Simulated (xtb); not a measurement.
xtb input (GFN1-xTB):

```bash
xtb mol.xyz --gfn 1 --sp --chrg 0 --uhf 0
```
mol.xyz:
```
4

O     -1.61668830     0.89696804     0.03358388
S     -1.00744960    -0.44291150     0.01744965
S      1.00465473    -0.44908648    -0.02049389
O      1.62227805     0.88702792    -0.02749539
```

Output:

```
           -------------------------------------------------
          |                Calculation Setup                |
           -------------------------------------------------

           -------------------------------------------------
          |                 G F N 1 - x T B                 |
           -------------------------------------------------

        Reference                      10.1021/acs.jctc.7b00118
      * Hamiltonian:
        H0-scaling (s, p, d)           1.850000    2.250000    2.000000
        zeta-weighting                 0.000000
      * Dispersion:
        s8                             2.400000
        a1                             0.630000
        a2                             5.000000
        s9                             0.000000
      * Repulsion:
        kExp                           1.500000
        rExp                           1.000000
      * Coulomb:
        alpha                          2.000000
        third order                    atomic
        anisotropic                    false
      * Halogen bond correction:
        rad-scale                      1.300000
        damping                        0.440000

          ...................................................
          :                      SETUP                      :
          :.................................................:
          :  # basis functions                  28          :
          :  # atomic orbitals                  26          :
          :  # shells                           10          :
          :  # electrons                        24          :
          :  # halogen bonds                     0          :
          :  max. iterations                   250          :
          :  Hamiltonian                  GFN1-xTB          :
          :  restarted?                      false          :
          :  GBSA solvation                  false          :
          :  PC potential                    false          :
          :  electronic temp.          300.0000000     K    :
          :  accuracy                    1.0000000          :
          :  -> integral cutoff          0.2500000E+02      :
          :  -> integral neglect         0.1000000E-07      :
          :  -> SCF convergence          0.1000000E-05 Eh   :
          :  -> wf. convergence          0.2000000E-04 e    :
          :  Broyden damping             0.4000000          :
          :  net charge                          0          :
          :  unpaired electrons                  0          :
          ...................................................

 iter      E             dE          RMSdq      gap      omega  full diag
   1    -16.6638420 -0.166638E+02  0.687E+00    2.13       0.0  T
   2    -16.6612288  0.261326E-02  0.273E+00    1.69       1.0  T
   3    -16.6637413 -0.251255E-02  0.388E+00    2.12       1.0  T
   4    -16.7144214 -0.506800E-01  0.183E-01    1.93       1.0  T
   5    -16.7146559 -0.234519E-03  0.377E-02    1.91       1.3  T
   6    -16.7146612 -0.530661E-05  0.329E-03    1.91      15.2  T
   7    -16.7146612 -0.663476E-07  0.313E-04    1.91     159.8  T
   8    -16.7146613 -0.104845E-08  0.388E-05    1.91    1289.9  T
   9    -16.7146613 -0.779821E-11  0.293E-05    1.91    1706.0  T

   *** convergence criteria satisfied after 9 iterations ***

         #    Occupation            Energy/Eh            Energy/eV
      -------------------------------------------------------------
         1        2.0000           -1.0292859             -28.0083
       ...           ...                  ...                  ...
         6        2.0000           -0.6445161             -17.5382
         7        2.0000           -0.6281289             -17.0923
         8        2.0000           -0.6177811             -16.8107
         9        2.0000           -0.6066384             -16.5075
        10        2.0000           -0.5845361             -15.9060
        11        2.0000           -0.4967653             -13.5177
        12        2.0000           -0.4880985             -13.2818 (HOMO)
        13                         -0.4178511             -11.3703 (LUMO)
        14                         -0.3183612              -8.6630
        15                         -0.3033968              -8.2558
        16                         -0.2332665              -6.3475
        17                         -0.1772521              -4.8233
       ...                                ...                  ...
        26                          0.7974697              21.7003
      -------------------------------------------------------------
                  HL-Gap            0.0702474 Eh            1.9115 eV
             Fermi-level           -0.4529748 Eh          -12.3261 eV

 SCC (total)                   0 d,  0 h,  0 min,  0.003 sec
 SCC setup                      ...        0 min,  0.000 sec (  1.880%)
 Dispersion                     ...        0 min,  0.000 sec (  0.963%)
 classical contributions        ...        0 min,  0.000 sec (  0.403%)
 integral evaluation            ...        0 min,  0.001 sec ( 28.637%)
 iterations                     ...        0 min,  0.001 sec ( 31.382%)
 molecular gradient             ...        0 min,  0.001 sec ( 34.385%)
 printout                       ...        0 min,  0.000 sec (  2.185%)

         :::::::::::::::::::::::::::::::::::::::::::::::::::::
         ::                     SUMMARY                     ::
         :::::::::::::::::::::::::::::::::::::::::::::::::::::
         :: total energy             -16.665785209894 Eh    ::
         :: gradient norm              0.023631639880 Eh/a0 ::
         :: HOMO-LUMO gap              1.911529755749 eV    ::
         ::.................................................::
         :: SCC energy               -16.714661250920 Eh    ::
         :: -> electrostatic           0.058527289264 Eh    ::
         :: repulsion energy           0.050172597502 Eh    ::
         :: dispersion energy         -0.001296556476 Eh    ::
         :: halogen bond corr.         0.000000000000 Eh    ::
         :: add. restraining           0.000000000000 Eh    ::
         :: total charge              -0.000000000000 e     ::
         :::::::::::::::::::::::::::::::::::::::::::::::::::::

           -------------------------------------------------
          |                Property Printout                |
           -------------------------------------------------

    * Orbital Energies and Occupations

         #    Occupation            Energy/Eh            Energy/eV
      -------------------------------------------------------------
         1        2.0000           -1.0292859             -28.0083
         2        2.0000           -0.9967904             -27.1240
         3        2.0000           -0.8103750             -22.0514
         4        2.0000           -0.7837621             -21.3273
         5        2.0000           -0.6661552             -18.1270
         6        2.0000           -0.6445161             -17.5382
         7        2.0000           -0.6281289             -17.0923
         8        2.0000           -0.6177811             -16.8107
         9        2.0000           -0.6066384             -16.5075
        10        2.0000           -0.5845361             -15.9060
        11        2.0000           -0.4967653             -13.5177
        12        2.0000           -0.4880985             -13.2818 (HOMO)
        13                         -0.4178511             -11.3703 (LUMO)
        14                         -0.3183612              -8.6630
        15                         -0.3033968              -8.2558
        16                         -0.2332665              -6.3475
        17                         -0.1772521              -4.8233
Note: The following floating-point exceptions are signalling: IEEE_DENORMAL
normal termination of xtb
        18                         -0.1666750              -4.5355
        19                         -0.1215860              -3.3085
        20                         -0.0862663              -2.3474
        21                         -0.0752253              -2.0470
        22                         -0.0730276              -1.9872
        23                         -0.0548808              -1.4934
       ...                                ...                  ...
        26                          0.7974697              21.7003
      -------------------------------------------------------------
                  HL-Gap            0.0702474 Eh            1.9115 eV
             Fermi-level           -0.4529748 Eh          -12.3261 eV

  Mulliken/CM5 charges         n(s)   n(p)   n(d)
     1O    -0.32016 -0.36084   1.735  4.585  0.000
     2S     0.32016  0.36084   1.895  3.433  0.352
     3S     0.32016  0.36084   1.895  3.433  0.352
     4O    -0.32016 -0.36084   1.735  4.585  0.000

Wiberg/Mayer (AO) data.
largest (>0.10) Wiberg bond orders for each atom

 ---------------------------------------------------------------------------
     #   Z sym  total        # sym  WBO       # sym  WBO       # sym  WBO
 ---------------------------------------------------------------------------
     1   8 O    2.179 --     2 S    1.807     3 S    0.289
     2  16 S    3.518 --     1 O    1.807     3 S    1.422     4 O    0.289
     3  16 S    3.518 --     4 O    1.807     2 S    1.422     1 O    0.289
     4   8 O    2.179 --     3 S    1.807     2 S    0.289
 ---------------------------------------------------------------------------

Topologies differ in total number of bonds
Writing topology from bond orders to xtbtopo.mol

 dipole moment from electron density (au)
     X       Y       Z
  -0.0065  -2.0604  -0.0070  total (Debye):    5.237

           -------------------------------------------------
          | TOTAL ENERGY              -16.665785209894 Eh   |
          | GRADIENT NORM               0.023631639880 Eh/α |
          | HOMO-LUMO GAP               1.911529755749 eV   |
           -------------------------------------------------

------------------------------------------------------------------------
------------------------------------------------------------------------
 total:
 SCF:
```
